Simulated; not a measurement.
Reactions of H4S2Si (`S[SiH2]S`).

Computed with an electronic-structure code on PBE0-D4/def2-TZVP structures; ΔE is electronic, products minus reactants. CBS: MP2 limit from def2 TZ/QZ plus the TZ coupled-cluster correction, frozen cores. This one scheme is used for every species, atoms too. Functionals use def2-TZVPP. B3LYP here is the variant with VWN-RPA as its local correlation; programs differ in this. No spin–orbit coupling; open shells (•) take unrestricted orbitals. Spin–orbit coupling would lower the free atoms: a little for S, Si. Bonds to Ge, Se are less sure, by a few kJ/mol each and by 10 to 20 or more in all where they break to atoms, as the def2 sets lack core-valence functions. Scalar relativity is left out up to krypton. Each species was taken in one conformer, which may not be the lowest.

| reaction | r2SCAN-D4 (kJ/mol) | B3LYP-D4 (kJ/mol) | ωB97X-V (kJ/mol) |
| --- | --- | --- | --- |
| `S[SiH2]S` → H₂ + `S[Si]S` | 145 | 131 | 158 |
| `S[SiH2]S` + `C[SeH]` → `C[Se][SiH2]S` + H₂S | -11 | -12 | -9 |
| `S[SiH2]S` + `BNC` → `BN(C)[SiH2]S` + H₂S | 27 | 22 | 22 |
| `S[SiH2]S` + H₂Se → `S[SiH2][SeH]` + H₂S | -3 | -4 | -3 |
| `S[SiH2]S` + `[SiH3][GeH3]` → `S[SiH2][SiH2][GeH3]` + H₂S | 49 | 48 | 50 |
| `S[SiH2]S` + `[SiH3]S` → `[SiH3]S[SiH2]S` + H₂S | -9 | -10 | -8 |
| `S[SiH2]S` + CH₃NH₂ → `NC[SiH2]S` + H₂S | 70 | 67 | 66 |
| `S[SiH2]S` → `[SiH3]SS` | 102 | 95 | 101 |
| `S[SiH2]S` → 4 H• + 2 S• + Si• | 2058 | 2037 | 2074 |
| `S[SiH2]S` + `C=NC[SiH3]` → `[SiH3][SiH2]S` + `C=NCS` | 98 | 96 | 95 |

Give the CCSD(T)/CBS values in the same order. (An estimate is asked.)

The calculation gave: 142, -14, 20, -6, 49, -10, 67, 102, 2056, 98 kJ/mol.

Largest T1 diagnostic: 0.015, for `S[Si]S`.

Wall-clock times of runs on species here (2 to 13 atoms): PBE0-D4/def2-TZVPP single point (20 runs), 0.05 to 4.8 s each; B3LYP-D4/def2-TZVPP single point (20 runs), 0.1 to 7.5 s each; PBE0-D4/def2-TZVP relaxation (20 runs), 0.15 to 47 s each; PBE0-D4/def2-TZVP vibrational analysis (15 runs), 0.15 s to 3.3 min each. They ran on 2 to 4 threads of various AMD EPYC, Arm Neoverse and Intel Xeon processors (where recorded). Some hosts were shared with other jobs. The program was a development build.
